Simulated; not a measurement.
The numbers below are computed, except where a source is named.
Mc, configuration [Rn] 5f14 6d10 7s2 7p3 (a chosen configuration; the ground configuration is not known).

Level of theory: scalar-relativistic Kohn-Sham, PBE, spin-unpolarised, spherical densities, point nucleus (a radial shooting solver on a logarithmic mesh with Libxc functionals).

Energy parts (eV):
part                       energy
total                 -1378466.45
kinetic                1924967.50
electron-nucleus      -3767255.73
Hartree                 483470.32
exchange-correlation    -19648.54

Orbitals (lengths in bohr, moments of r in powers of bohr):
orbital  occ.  eigenvalue (eV)       <r>
1s          2        -209200.3  0.009176
2s          2        -43224.02   0.03870
2p          6        -31406.59   0.04013
3s          2        -11654.54    0.1017
3p          6        -8523.828    0.1132
3d         10        -6808.436    0.1048
4s          2        -3379.663    0.2171
4p          6        -2372.060    0.2479
4d         10        -1720.318    0.2563
4f         14        -1129.182    0.2425
5s          2        -905.6879    0.4267
5p          6        -569.3161    0.5006
5d         10        -329.4236    0.5624
5f         14        -111.6903    0.6560
6s          2        -179.3553    0.8557
6p          6         -85.7147     1.078
6d         10         -21.6456     1.471
7s          2         -18.8911     2.035
7p          3          -4.2088     3.293

The highest occupied level is 7p at -4.209 eV. Summed over all electrons, <r^2> = 96.16 bohr^2, which gives a Langevin (diamagnetic) susceptibility term of -76.2 x 10^-6 cm^3/mol. The density falls to 0.001 e/bohr^3 at r = 4.93 bohr.

Time and hardware: the calculation behind this took 0.25 s on one thread (processor not recorded).
